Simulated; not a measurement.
BeC4. Charge 0, multiplicity 3. Geometry PBE0-D4/def2-TZVP; atoms count from 1.

```xyz
5

Be    0.6078    0.7240   -0.2942
C    -0.4014    1.0554    1.2209
C    -0.1394   -0.8947   -0.2770
C     0.3945   -0.7004   -1.4558
C    -0.4614   -0.1843    0.8061
```

At PBE0-D4/def2-TZVP a singlet of charge 0 lies 1.76 eV below the triplet, each at its own geometry. The structure comes from a short search, and lower isomers may exist.

(1) Estimate the Mulliken populations from the PBE0/def2-TZVP orbitals of the program.

(2) Where does the spin sit?

(3) And the Mayer bond orders between bonded heavy atoms (over 0.3)?

Answers

(1) 
```csv
atom,charge (e),spin (α − β)
Be1,0.09,0.51
C2,-0.15,0.61
C3,0.10,0.13
C4,-0.15,0.61
C5,0.10,0.13
```
Mulliken values and Mayer orders depend strongly on the basis.

(2) Summed by element: Be 0.51, C 1.49, of 2 unpaired in all. Largest on single atoms: C2 0.61, C4 0.61, Be1 0.51.

(3) Be1–C2 0.78 (1.85 Å); Be1–C3 0.49 (1.78 Å); Be1–C4 0.78 (1.85 Å); Be1–C5 0.49 (1.78 Å); C2–C5 1.69 (1.31 Å); C3–C4 1.69 (1.31 Å); C3–C5 1.37 (1.33 Å).
